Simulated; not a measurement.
Computed with an electronic-structure code on PBE0-D4/def2-TZVP structures; ΔE is electronic, products minus reactants. CCSD(T)/CBS adds triple-zeta CCSD(T) − MP2 to the extrapolated MP2 energy (def2 sets, frozen cores). This one scheme is used for every species. DFT in def2-TZVPP. B3LYP here is the variant with VWN-RPA as its local correlation; programs differ in this. Elements past krypton have def2 core potentials. For Sb outer-core shells are correlated without core-valence functions, which leaves a few kJ/mol of doubt a bond. One conformer a species, not always the lowest.

Consider the formal hydrolysis of the Sb–Si bond: `[CH3][Sb]([CH3])[SiH3]` + H₂O → `[CH3][Sb]([CH3])[OH]` + SiH₄.

```tsv
level	ΔE (kJ/mol)	difference from CCSD(T)/CBS
PBE-D4	19.8	6.2
r2SCAN-D4	9.8	-3.8
PBE0-D4	24.5	10.9
B3LYP-D4	9.2	-4.4
ωB97X-V	5.1	-8.5
ωB97M-V	8.6	-5.0
B2PLYP	3.7	-9.9
PBE	14.6	1.0
r2SCAN	8.3	-5.3
PBE0	19.6	6.0
B3LYP	0.8	-12.8
HF/def2-TZVPP	-2.4	-16.0
MP2/def2-TZVPP	15.9	2.3
SCS-MP2/def2-TZVPP	6.2	-7.4
CCSD/def2-TZVPP	11.4	-2.2
CCSD(T)/def2-TZVPP	12.7	-0.9
HF/def2-QZVPP	-5.6	-19.2
MP2/def2-QZVPP	15.4	1.8
SCS-MP2/def2-QZVPP	5.9	-7.7
HF/CBS(def2)	-6.0	-19.6
MP2/CBS(def2)	16.8	3.2
CCSD/CBS(def2)	12.3	-1.3
CCSD(T)/CBS	13.6	0
```

Largest T1 diagnostic among the species: 0.013.

In def2-TZVPP, CCSD(T) changes the Hartree–Fock value by +15.1 kJ/mol (the triples alone add +1.3 kJ/mol) and MP2 changes it by +18.3 kJ/mol. From PBE to PBE0 (25 % exact exchange), in def2-TZVPP and without D4, ΔE moves by +5.0 kJ/mol.

CCSD(T)/CBS has its own doubt, a few kJ/mol and more with outer-core shells, so smaller differences from it don't rank the levels.

Wall-clock times of runs on species here (3 to 13 atoms): PBE0-D4/def2-TZVPP single point (4 runs), 0.2 to 6.5 s each on 2 to 4 threads; r2SCAN-D4/def2-TZVPP single point (4 runs), 0.45 to 11 s each on 2 to 4 threads; CCSD(T)/def2-QZVPP single point (2 runs), 1.4 to 12 s each on 2 threads; CCSD(T)/def2-TZVPP single point (4 runs), 0.3 s to 9.3 min each on 2 to 4 threads. The processor was Arm Neoverse V2 (where recorded). Some hosts were shared with other jobs. The program was a development build.
